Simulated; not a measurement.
A geometry optimisation was started from the structure below. W(O)F4 (intended: SMILES [O]=[W]([F])([F])([F])[F]), all coordinates scaled by 1.25.

```xyz
6

W      0.1309    -0.0761     0.1227
O      1.5401    -0.8951     1.4322
F     -1.4130     0.8080    -1.3090
F      0.0744     2.0841     1.0064
F      1.3061    -0.3994    -1.8701
F     -1.6385    -1.5216     0.6179
```
Charge 0, spin multiplicity 1.

Q: Describe the outcome of relaxing it with PBE0/def2-TZVP with def2 ECPs, restricted.

A: After 8 energy evaluations the energy has fallen by 259.5 kcal/mol and the intended bonds are there. The end point (C3v): minimum.

Final geometry:
```xyz
6

W      0.0733    -0.0421     0.0678
O      1.2198    -0.7027     1.1303
F     -1.2229     0.7033    -1.1327
F      0.1000     1.6120     0.8381
F      1.0715    -0.3486    -1.4288
F     -1.2416    -1.2220     0.5253
```

Another start of this set ends 21.1 kcal/mol lower at this level (same bonds; that end against this one: F–W 1.85 against 1.82/1.92 Å; sorted bond angles differing by up to 75°; C4v). Spin–orbit coupling is left out, which matters for heavy atoms. Bonds are judged by distance (1.2 times the sum of covalent radii, 1.32 for bridging hydrogen, 1.5 where pieces are held stiffly; atoms across a flat four-ring of two O, N, S or halogen bridges, and doubly bridged s-block atoms, are not joined).
